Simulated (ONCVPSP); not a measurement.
**revPBE ONCV dataset for Ce (Z = 58), scalar-relativistic all-electron reference.**

- Element: cerium
- Generator: ONCVPSP 4.0.1
- Type: optimised norm-conserving Vanderbilt (ONCV)
- Functional: revPBE
- Relativity: scalar-relativistic
- Frozen core: [Kr] 4d10 4f1
- Valence charge: 11
- Reference configuration: 5s2 5p6 5d1 6s2
- Partial waves: 5s+6s: rc 2.55 bohr, ncon 3, nbas 6, qcut 4 1/bohr, 2 projectors; 5p: rc 1.70 bohr, ncon 4, nbas 8, qcut 4 1/bohr, 2 projectors, debl 2.2 Ha; 5d: rc 2.95 bohr, ncon 5, nbas 10, qcut 4.2 1/bohr, 2 projectors, debl 1.7 Ha
- Local potential: polynomial inside 1.65 bohr (lpopt 5, dvloc0 4 Ha)
- Core correction: Teter function fitted to the true core (icmod 2), fcfact 0.65

All-electron outer shells of the reference configuration (revPBE, scalar-relativistic, ld1.x):

| shell | level (eV) | outermost node (bohr) | outermost maximum (bohr) |
| --- | --- | --- | --- |
| 5s | -40.58 | 0.75 | 1.37 |
| 5p | -23.22 | 0.81 | 1.55 |
| 4f | -5.35 | – | 0.71 |
| 6s | -3.70 | 1.82 | 3.77 |
| 5d | -3.02 | 0.92 | 2.15 |

Calculated quality:

```
Cutoffs needed             : 55 Ha and 70 Ha (the cutoffs (Ha) at which the residual kinetic energy of the hardest occupied pseudo-wave falls to 1 and 0.1 mHa per electron)
Ghost test                 : no bound ghost flagged; no localised positive-energy state flagged
Largest excitation error   : -30 meV (all-electron minus pseudo) for 5s2 5p6 5d0 6s0, out of 4 test configurations
rms error of d²Exc/dni dnj : 3.34 mHa without and 1.74 mHa with the model core
```

Generation and tests took about 5 s on one core of a shared server CPU.
